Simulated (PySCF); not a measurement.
Geometry:
```tsv
atom	x (Å)	y (Å)	z (Å)
Zr1	-0.361	0.781	-1.534
C2	-0.255	-0.504	0.678
O3	-0.079	-1.823	0.701
C4	1.246	-2.298	0.651
C5	-1.536	0.101	0.562
C6	-1.355	1.507	0.603
C7	0.030	1.771	0.673
C8	0.721	0.526	0.700
H9	1.755	-1.967	-0.271
H10	1.188	-3.393	0.657
H11	1.825	-1.961	1.528
H12	-2.477	-0.442	0.496
H13	-2.146	2.253	0.551
H14	0.498	2.755	0.690
H15	1.800	0.400	0.753
Cl16	1.866	0.761	-2.326
Cl17	-1.402	2.651	-2.516
Cl18	-1.375	-1.102	-2.518
```

Computed data (PySCF 2.14): KT2/pcSseg-1 (def2-TZVP on Zr) with gauge-including orbitals, structure optimised with PBE0-D3(BJ)/def2-SVP. No solvent, equivalent nuclei averaged, single conformer, scalar relativity only through the core potential.

Referencing at the same level of theory: 13C, 1H against TMS; 17O vs H2O; HCl for 35Cl.

| atoms | nucleus | count | δ (ppm) |
| --- | --- | --- | --- |
| H12/H15 | 1H | 2 | 5.87 |
| H13/H14 | 1H | 2 | 6.06 |
| C6/C7 | 13C | 2 | 105.9 |
| H9/H10/H11 | 1H | 3 | ? |
| O3 | 17O | 1 | 114.0 |
| C5/C8 | 13C | 2 | 94.8 |
| C2 | 13C | 1 | 150.6 |
| C4 | 13C | 1 | ? |
| Cl16/Cl17/Cl18 | 35Cl | 3 | ? |

Problem. Estimate the values marked ?.

Solution. 
- C4: 57.7 ppm, carbon bonded to O, 3 H
- H9/H10/H11: 3.81 ppm, hydrogen on a carbon bonded to O
- Cl16/Cl17/Cl18: 488 ppm, chlorine bonded to Zr

Zr is described by an effective core potential, so it has no shielding of its own here; spin–orbit effects on the atoms bonded to it, which can be large, are absent, and the values of these neighbours are rough. Shifts are as computed, not scaled to solution data. Of 1211 compounds with measured shifts, 218 miss one by over three times the rms of a fit or turn the order of signals round; such compounds aren't used in these exercises. The averaged Cl atoms aren't alike in the static structure (σ from 436 to 468 ppm); the average presumes fast exchange among these sites. Experimental scales use liquid or dissolved standards, which lie at an offset from isolated H2O (liquid H2O: subtract about 36 ppm).

Cost: the KT2/pcSseg-1 Zr:def2-TZVP NMR shielding run behind this (18 atoms in its input) took 4.7 min (wall time) on one thread of Intel Xeon at 2.5 GHz, with a peak memory of 1.4 GiB. The host was shared with other jobs.
